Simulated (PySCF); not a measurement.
Correlation energy of No⁶⁴⁺ (nobelium, charge +64)

[Kr] 4d2, high-spin 3F determinant. All numbers are calculated (PySCF 2.14, the non-relativistic Hamiltonian (point nucleus), in an uncontracted even-tempered set (17 s from 11 bohr⁻², ratio 2.5; 11 p from 14 bohr⁻², ratio 2.5; 8 d from 14 bohr⁻², ratio 2.5; 4 f from 57 bohr⁻², ratio 2.7; 3 g from 85 bohr⁻², ratio 2.7)). Frozen: [Ar] 3d10; 10 electrons correlated; the 32 highest virtual orbitals of each spin left out.

MP2 pair energies summed by pair of shells (mhartree):

```tsv
pair	energy	share (%)
4p-4p	-214.53	67.6
4p-4d	-59.87	18.9
4s-4p	-20.73	6.5
4s-4d	-11.21	3.5
4s-4s	-9.04	2.8
4d-4d	-2.11	0.7
```

Total MP2 correlation energy: -317.48 mhartree.

At this charge a non-relativistic calculation is a model, useful for the Z dependence of the correlation energy.

Spin-orbit coupling is strong in this species, so the high-spin LS determinant is a model state.
